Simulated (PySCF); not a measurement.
The PySCF input:
```python
from pyscf import gto, scf, mp

mol = gto.Mole()
mol.atom = '''
    C    -0.01515903   -1.21919119   -0.24620081
    C     1.22176268   -0.94216196   -0.24474904
    C     1.29338382    0.57718316   -0.19479890
    C     0.24647538    1.28980862    0.18217952
    C    -1.07919537    0.70105320    0.52124576
    C    -1.31864262   -0.71740437   -0.14373502
    H     2.13142724   -1.50738160   -0.28876970
    H     2.26012098    0.96916819   -0.46559405
    H     0.34344149    2.35908445    0.32018135
    H    -1.89358271    1.33284049    0.16184182
    H    -1.16426677    0.65055858    1.61181948
    H    -1.81210227   -0.65192459   -1.11806823
    H    -1.95678691   -1.28807024    0.53494007
'''
mol.basis = 'sto-3g'
mol.charge = 1
mol.verbose = 3
mol.build()

mf = scf.RHF(mol)
mf.kernel()

pt = mp.MP2(mf)
pt.kernel()
print('E(MP2) = %.10f' % pt.e_tot)
```

**Question.** What does this run give for the SCF-reference HOMO-LUMO gap, SCF-reference Mulliken (on the basis functions themselves) charges in atom order, number of basis functions, nuclear repulsion energy, MP2 correlation energy?

**Answer.** 
```json
{
 "SCF-reference HOMO-LUMO gap": "10.96 eV",
 "SCF-reference Mulliken (on the basis functions themselves) charges in atom order": "C1 0.27, C2 -0.03, C3 -0.04, C4 -0.01, C5 -0.09, C6 -0.14, H7 0.20, H8 0.14, H9 0.14, H10 0.14, H11 0.13, H12 0.14, H13 0.16",
 "number_of_basis_functions": "37",
 "nuclear_repulsion_energy": "212.0870 Eh",
 "MP2 correlation energy": "-0.3394 Eh"
}
```
